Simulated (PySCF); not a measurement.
# ECD: `[CH3][Ge@@H]1[CH2]C(=O)[C@H](F)[CH2]1`, C₅H₉FGeO

Cartesian coordinates in Å; atom numbers follow the order of the lines, from 1:
```xyz
17

C     2.349    0.084   -0.538
Ge    0.810   -0.407    0.600
C    -0.598   -1.430   -0.391
C    -1.797   -0.592   -0.110
O    -2.873   -0.981    0.259
C    -1.433    0.892   -0.168
F    -0.736    1.132   -1.346
C    -0.453    1.103    0.972
H     3.012    0.763   -0.011
H     1.988    0.577   -1.437
H     2.914   -0.798   -0.824
H     1.241   -1.121    1.865
H    -0.767   -2.465   -0.107
H    -0.372   -1.387   -1.455
H    -2.308    1.547   -0.165
H    -0.966    0.996    1.926
H    -0.019    2.100    0.918
```

Computed with TDDFT PBE0/def2-SVPD circular dichroism and optical rotation, one conformer, gas phase (PySCF 2.14.0). Geometry: GFN2-xTB.

The calculation is non-relativistic, which matters for the atoms heavier than Zn. States above about 7.3 eV (minus the energy of the highest occupied orbital) lie near or above the ionisation threshold and depend on the basis.

What are the CIP labels of the stereocentres?

Ge2 R, C6 S.

List the lowest 12 singlet excitations with oscillator and rotatory strengths.

Rotatory strengths R in 10⁻⁴⁰ esu² cm², velocity form and length form (origin at the centre of mass); f in length form.
```tsv
state	E (eV)	λ (nm)	f	R (velocity)	R (length)	main
1	4.23	293	0.001	-24.3	-23.5	HOMO→LUMO 0.96
2	6.37	195	0.021	+20.8	+20.8	HOMO−1→LUMO 0.97
3	6.79	183	0.062	-21.0	-21.5	HOMO−2→LUMO 0.81, HOMO−3→LUMO 0.11
4	6.87	180	0.026	+21.5	+21.1	HOMO→LUMO+2 0.62, HOMO→LUMO+1 0.29
5	7.05	176	0.003	+6.8	+7.0	HOMO→LUMO+1 0.62, HOMO→LUMO+2 0.31
6	7.16	173	0.003	+16.3	+15.5	HOMO−3→LUMO 0.71, HOMO−2→LUMO 0.13
7	7.23	171	0.025	+2.1	+2.0	HOMO→LUMO+3 0.76, HOMO−3→LUMO 0.14
8	7.47	166	0.008	-8.8	-9.8	HOMO→LUMO+4 0.91
9	7.82	159	0.007	+2.5	+2.9	HOMO→LUMO+5 0.93
10	7.97	156	0.009	+10.1	+9.7	HOMO→LUMO+6 0.65, HOMO−1→LUMO+1 0.13
11	8.00	155	0.012	-2.8	-2.6	HOMO−4→LUMO 0.50, HOMO−5→LUMO 0.19
12	8.05	154	0.041	-11.1	-11.1	HOMO−1→LUMO+1 0.68
```

Among the states computed, the strongest CD band (largest |R|) is state 1. The largest dissymmetry factor in size, g = 4R/(D+G), with D and G the electric and magnetic dipole strengths, is -0.11 for state 1 (velocity form, f = 0.001), among bands with |R| over 0.5. The mirror image has the same energies and oscillator strengths and all R with the opposite sign.

Cost: the PySCF run behind this (17 atoms in its input) needed 2.4 min of wall time on one thread of Arm Neoverse V1, with a peak memory of 1.1 GiB. The host was shared, so the time is rough.
